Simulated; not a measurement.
The francium ion Fr69+, configuration [Ar]. Method: non-relativistic Kohn-Sham, LDA (Slater exchange, Perdew-Wang correlation), spin-unpolarised, spherical densities, point nucleus; relativity is left out, which matters for an element this heavy; computed with a radial shooting solver on a logarithmic mesh with Libxc functionals.

Radial electron density D(r) = 4 pi r^2 rho(r):

| r (bohr) | D(r) (e/bohr) |
|---|---|
| 0.0005785 | 1.799 |
| 0.000647 | 2.224 |
| 0.0007179 | 2.705 |
| 0.000803 | 3.334 |
| 0.000891 | 4.043 |
| 0.0009966 | 4.966 |
| 0.001115 | 6.086 |
| 0.001237 | 7.336 |
| 0.001384 | 8.946 |
| 0.001535 | 10.73 |
| 0.001717 | 13.00 |
| 0.001905 | 15.50 |
| 0.002131 | 18.64 |
| 0.002384 | 22.32 |
| 0.002645 | 26.26 |
| 0.002958 | 31.12 |
| 0.003283 | 36.22 |
| 0.003672 | 42.36 |
| 0.004107 | 49.15 |
| 0.004557 | 55.99 |
| 0.005097 | 63.82 |
| 0.005656 | 71.38 |
| 0.006326 | 79.62 |
| 0.007075 | 87.66 |
| 0.007851 | 94.64 |
| 0.008781 | 101.3 |
| 0.009744 | 106.3 |
| 0.0109 | 110.1 |
| 0.01209 | 112.0 |
| 0.01353 | 112.3 |
| 0.01513 | 110.9 |
| 0.01679 | 108.6 |
| 0.01878 | 105.8 |
| 0.02083 | 103.7 |
| 0.0233 | 103.1 |
| 0.02607 | 105.1 |
| 0.02892 | 109.7 |
| 0.03235 | 117.4 |
| 0.0359 | 126.0 |
| 0.04015 | 135.0 |
| 0.04455 | 140.8 |
| 0.04983 | 141.8 |
| 0.05574 | 135.7 |
| 0.06185 | 123.5 |
| 0.06917 | 105.2 |
| 0.07676 | 86.58 |
| 0.08585 | 69.16 |
| 0.09603 | 58.29 |
| 0.1066 | 55.42 |
| 0.1192 | 58.53 |
| 0.1322 | 63.49 |
| 0.1479 | 66.21 |
| 0.1654 | 62.71 |
| 0.1836 | 53.48 |
| 0.2053 | 39.48 |
| 0.2278 | 26.09 |
| 0.2548 | 14.30 |
| 0.2828 | 7.007 |
| 0.3163 | 2.707 |
| 0.3538 | 0.8499 |
| 0.3925 | 0.2363 |
| 0.4391 | 0.04668 |
| 0.4872 | 0.008071 |
| 0.5449 | 0.0009056 |

D(r) has 3 maxima, at r = 0.0130, 0.0479, 0.148 bohr, and minima at 0.0228, 0.106 bohr, inside which lie 1.96, 10.41 electrons.

The run behind this needed 0.08 s (wall time) on one thread (processor not recorded).
